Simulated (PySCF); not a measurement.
# Cost of excited-state runs on `InChI=1S/C3HBF2O/c5-4(6)2-1-3(2)7/h1H`

Atom-mapped SMILES (the numbers label the heavy atoms): `[O:1]=[c:2]1[cH:3][c:4]1[B:5]([F:6])[F:7]`. Hydrogens are named by the atom that carries them.

PySCF with density fitting, on 1 thread of an AMD EPYC 9R45 96-Core, shared host. Command: `OMP_NUM_THREADS=1 python excited_run.py task.json out`

Task: How long does each of these runs take, and how much memory?
- first hyperpolarisability, CAM-B3LYP/def2-TZVPD; usual settings
- excited states, wB97X-D/def2-TZVPD; Tamm-Dancoff; spin-orbit couplings; 6 states; 5 triplets; quadratic response for 4 states; IEF-PCM chloroform
- excited states, wB97X-D/def2-TZVPD; Tamm-Dancoff; spin-orbit couplings; 6 states; 5 triplets; quadratic response for 4 states
- excited states, CAM-B3LYP/def2-TZVPD; two-photon moments; 8 states; quadratic response for 6 states; 0 triplets

Result: 
```csv
run,level,basis functions,wall time,peak memory (GiB)
first hyperpolarisability,CAM-B3LYP/def2-TZVPD,277,18 s,0.93
excited states,wB97X-D/def2-TZVPD,277,20 s,0.96
excited states,wB97X-D/def2-TZVPD,277,20 s,0.92
excited states,CAM-B3LYP/def2-TZVPD,277,23 s,1
```
Times from a shared host are rough.
